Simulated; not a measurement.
The numbers below are computed, except where a source is named.
All-electron atom: neutral roentgenium in [Hg] 5f14 6p5.5 6d10 7s1.5 (fractional occupations, a model configuration).

Level of theory: scalar-relativistic Kohn-Sham, RPBE, spin-polarised, spherical densities, finite nucleus; open shells are filled with parallel spins first (spin-orbit coupling, left out, can overturn this in heavy ions); Fermi nuclear charge, rms radius 6.05 fm (estimated from 0.836 A^(1/3) + 0.57 fm) (a radial shooting solver on a logarithmic mesh with Libxc functionals).

Energy parts (eV):
| part | energy |
|---|---|
| total | -1245779.03 |
| kinetic | 1635646.01 |
| electron-nucleus | -3308453.45 |
| Hartree | 445317.76 |
| exchange-correlation | -18289.35 |

Orbitals (lengths in bohr, moments of r in powers of bohr):
orbital  occ.  eigenvalue (eV)      <r^4>
1s up       1        -187487.8  6.595e-08
1s down     1        -187487.7  6.595e-08
2s up       1        -37991.06  8.077e-06
2s down     1        -37991.03  8.077e-06
2p up       3        -28733.79  9.643e-06
2p down     3        -28733.76  9.643e-06
3s up       1        -10150.49  0.0002873
3s down     1        -10150.46  0.0002873
3p up       3        -7677.319  0.0004212
3p down     3        -7677.290  0.0004212
3d up       5        -6145.168  0.0003394
3d down     5        -6145.139  0.0003394
4s up       1        -2878.442   0.005373
4s down     1        -2878.398   0.005373
4p up       3        -2077.907   0.008654
4p down     3        -2077.863   0.008654
4d up       5        -1494.734    0.01054
4d down     5        -1494.686    0.01054
4f up       7        -949.1224   0.009655
4f down     7        -949.0767   0.009655
5s up       1        -734.8286    0.07852
5s down     1        -734.7403    0.07852
5p up       3        -469.5430     0.1429
5p down     3        -469.4657     0.1428
5d up       5        -258.4552     0.2476
5d down     5        -258.3551     0.2473
6s up       1        -127.7024      1.418
6s down     1        -127.3258      1.416
5f up       7         -65.1480     0.6501
5f down     7         -64.9623     0.6473
6p up       3         -57.7103      3.742
6p down   2.5         -57.2653      3.743
7s up       1          -8.7693      86.66
7s down   0.5          -8.4082      89.71
6d up       5          -7.3266      28.73
6d down     5          -6.9081      29.58

The highest occupied level is 6d down at -6.908 eV. The spin density at the nucleus is 736.9 e/bohr^3 (1s -3.6, 2s 3.0, 3s 2.7, 4s 1.0, 5s 3.3, 6s -24.3, 7s 754.8).

Time and hardware: the calculation behind this took 0.42 s of wall time on one thread (processor not recorded).
